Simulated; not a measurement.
Calculated with an electronic-structure code (gas phase, PBE0-D4/def2-TZVP geometries, no zero-point term in ΔE). CBS: MP2 limit from def2 TZ/QZ plus the TZ coupled-cluster correction, frozen cores. Functionals use def2-TZVPP. B3LYP here is the variant with VWN-RPA as its local correlation; programs differ in this. For Ge outer-core shells are correlated without core-valence functions, which leaves a few kJ/mol of doubt a bond. Scalar relativity is left out up to krypton. Each species was taken in one conformer, which may not be the lowest.

Reaction (formal exchange of groups at a C–O bond): `C[O][Ge][OH]` + `O[SiH](S)Cl` → `C[Si](O)(S)Cl` + `[OH][Ge][OH]`

(1) Is it downhill or uphill in electronic energy at CCSD(T)/CBS, and by how much? (Best estimate.)

(2) What do these levels give: r2SCAN-D4, PBE0-D4, ωB97X-V, ωB97M-V, B2PLYP, r2SCAN, B3LYP, MP2/def2-TZVPP, SCS-MP2/def2-TZVPP, MP2/def2-QZVPP, HF/CBS(def2), MP2/CBS(def2)? (Estimate.)

Largest T1 diagnostic among the species: 0.015.

Results:

(1) The calculation gave: Downhill: ΔE = -107.1 kJ/mol.

(2) The calculation gave: r2SCAN-D4 -106.5, PBE0-D4 -107.5, ωB97X-V -103.2, ωB97M-V -109.7, B2PLYP -101.7, r2SCAN -105.7, B3LYP -97.7, MP2/def2-TZVPP -111.2, SCS-MP2/def2-TZVPP -103.3, MP2/def2-QZVPP -112.8, HF/CBS(def2) -93.4, MP2/CBS(def2) -114.4 kJ/mol.

The D4 term adds −3.8 kJ/mol with B3LYP and −2.2 kJ/mol with PBE0; it sums over pairs of atoms, weighted by their polarisabilities, and B3LYP, whose exchange is more repulsive, gets the larger term. In def2-TZVPP, CCSD(T) changes the Hartree–Fock value by −9.8 kJ/mol (the triples alone add −0.2 kJ/mol) and MP2 changes it by −17.1 kJ/mol. From PBE to PBE0 (25 % exact exchange), in def2-TZVPP and without D4, ΔE moves by −3.2 kJ/mol.

Wall-clock times of runs on species here (5 to 10 atoms): PBE0-D4/def2-TZVPP single point (4 runs), 1.4 to 4.2 s each on 2 to 4 threads; B97M-V/def2-TZVPP single point (2 runs), 3.6 to 12 s each on 2 threads; MP2/def2-QZVPP single point (3 runs), 8 to 19 s each on 2 to 4 threads; PBE0-D4/def2-TZVP vibrational analysis (2 runs), 34 s to 1.8 min each on 2 threads. They ran on various AMD EPYC and Arm Neoverse processors (where recorded). Some hosts were shared, and the program was a development build.
